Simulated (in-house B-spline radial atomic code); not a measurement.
Response and correlation of the radon ion Rn⁸⁺

Closed shell [Xe] 4f14 5d10. Computed with a B-spline radial code for spherical atoms: Dirac-Hartree-Fock, relativistic RPA (time-dependent Dirac-Hartree-Fock) for the response and second-order many-body perturbation theory for correlation, no-pair Dirac-Coulomb Hamiltonian, finite nucleus.

Command:
```bash
python run_mb.py task.json out
```
Settings (nuclear radius in fm, box in bohr, cutoff in hartree):
```
basis_form          2
Z                   86
core_configuration  [Xe] 4f14 5d10
rms_radius          5.6915
mass_number         222
speed_of_light      137.036
box_radius          7.759
lmax                7
intervals           60
virtual_cutoff      184900.0
```

Time taken, with all properties: 18 s on 1 thread of Intel(R) Xeon(R) 6975P-C (shared host).

```tsv
multipole (bohr³, bohr⁵, bohr⁷)	uncoupled	coupled RPA
dipole	1.7921	?
quadrupole	1.9352	2.2164
octupole	3.8551	4.5109
```

Q: What is the coupled dipole polarisability?

A: 1.4889 atomic units, -17 % against the uncoupled value.

Q: Which subshells carry the dipole polarisability?

A: 5d5/2 58.7 %, 5d3/2 36.7 %, 5p3/2 2.5 %.

Q: What does the dipole shielding factor come to?

A: The dipole shielding factor is 0.908, against the exact N/Z = 78/86 = 0.907 of the non-relativistic theorem.

Dipole polarisability at imaginary frequency:

```
u (Eh)  α(iu) (bohr³)
     0          1.489
  0.54          1.444
  1.35          1.254
   2.7         0.8782
  4.05         0.6052
   5.4         0.4334
   8.1         0.2532
  10.8         0.1689
  13.5         0.1227
  18.9        0.07536
    27         0.0444
  40.5         0.0237
    54        0.01488
    81        0.00752
   135       0.003077
   270      0.0008701
```

Q: What dispersion coefficients follow for two such ions (the dispersion part alone)?

A: C6 = (3/π)∫α(iu)²du = 5.608 hartree·bohr⁶ and C8 = 39.73 hartree·bohr⁸.

Lowest J = 1 odd-parity excitations:

```
energy (eV)  oscillator strength  leading channel  weight
     56.823                0.156     5d3/2 → p1/2   0.887
      59.09                 0.92     5d5/2 → p3/2   0.873
     63.706                 0.14     5d3/2 → p3/2   0.946
     69.864                0.015     5d5/2 → f5/2   0.766
     74.327                0.306     5d3/2 → f5/2   0.394
     85.949                 8.33     5d3/2 → f5/2   0.557
     99.083                0.283     5d5/2 → p3/2   0.978
     101.19                0.203     5d3/2 → p1/2    0.97
```

Second-order correlation energy by the highest angular momentum of the excited pair (hartree): s -0.03606, p -0.2887, d -0.8016, f -1.746, g -1.491, h -0.5446, i -0.252, k -0.1271.

Q: What is the second-order correlation energy at the partial-wave limit?

A: The listed waves sum to -5.287 hartree; extrapolating the increments as (l + 1/2)⁻⁴ gives -5.5469 hartree, -1.94 eV per electron.
